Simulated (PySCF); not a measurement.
Species: C₅H₄FN₃.
Cartesian coordinates in Å at the GFN2-xTB level; atoms count from 1:
```
atom  x, y, z in Å
C1    -2.4268    0.5294    0.4671
C2    -1.6096   -0.4098    0.0024
C3    -0.1671   -0.2512   -0.0156
N4     0.5610   -1.2587   -0.5031
C5     1.8636   -1.0806   -0.5043
N6     2.4913    0.0002   -0.0667
C7     1.6780    0.9304    0.3919
F8     2.2445    2.0361    0.8443
N9     0.3709    0.8813    0.4481
H10   -3.4952    0.3991    0.4740
H11   -2.0324    1.4548    0.8520
H12   -1.9627   -1.3510   -0.3917
H13    2.4800   -1.8795   -0.8947
```

Vertical excitations from PySCF (density fitting, frozen core in the response, grid level 2 and gas phase unless stated; continuum runs use non-equilibrium linear response for the excitations) on a GFN2-xTB geometry. Reference run:

| settings | S1, eV (f) | S2, eV (f) | S3, eV (f) | S4, eV (f) | S5, eV (f) | S6, eV (f) | T1, eV (Tamm–Dancoff) | mean α (au) |
| --- | --- | --- | --- | --- | --- | --- | --- | --- |
| B3LYP/def2-SVPD, full TDDFT, 8 singlets | 4.17 (0.001) | 4.35 (0.003) | 5.06 (0.003) | 5.10 (0.251) | 5.14 (0.001) | 5.55 (0.142) | 3.39 | 79.9 |

Question: What do these settings give: (1) PBE0/cc-pVDZ, TDA, 12 singlets; (2) X3LYP/IGLO-II, start guess sap, full TDDFT, 3 singlets?

Answer: 
```csv
settings,"S1, eV (f)","S2, eV (f)","S3, eV (f)","S4, eV (f)","S5, eV (f)","S6, eV (f)","T1, eV (Tamm–Dancoff)",mean α (au)
"PBE0/cc-pVDZ, TDA, 12 singlets",4.29 (0.001),4.48 (0.005),5.26 (0.005),5.33 (0.001),5.55 (0.213),5.95 (0.309),3.39,67.8
"X3LYP/IGLO-II, start guess sap, full TDDFT, 3 singlets",4.26 (0.001),4.43 (0.004),5.17 (0.200),–,–,–,3.40,72.6
```

(1) S1 moves by +0.12 eV; functional, basis and response scheme change together, so the shift can't be laid on one. (2) S1 moves by +0.09 eV; functional and basis change together, so the shift can't be laid on one. States are counted by energy in each run and needn't keep their character from row to row.

Question: Which orbital pairs make up S1 in each run, and how does it sit against the orbital gap?

Answer: 
| settings | S1 configurations (weight) | S1 (eV) | orbital gap (eV) | S1 − gap (eV) |
| --- | --- | --- | --- | --- |
| B3LYP/def2-SVPD, full TDDFT, 8 singlets | H−1→L 0.96 | 4.17 | 5.37 | -1.20 |
| PBE0/cc-pVDZ, TDA, 12 singlets | H−1→L 0.96 | 4.29 | 5.87 | -1.58 |
| X3LYP/IGLO-II, start guess sap, full TDDFT, 3 singlets | H−1→L 0.97 | 4.26 | 5.51 | -1.25 |

One conformer stands for the species.

Timing: 3 timed runs behind this (inputs of 13 atoms) needed 15 to 44 s of wall time each, on one thread of Arm Neoverse V2. For example: TDDFT X3LYP/IGLO-II, 33 s; TDDFT B3LYP/def2-SVPD, 44 s. Each time covers all that its run computed. The hosts were shared with other jobs.
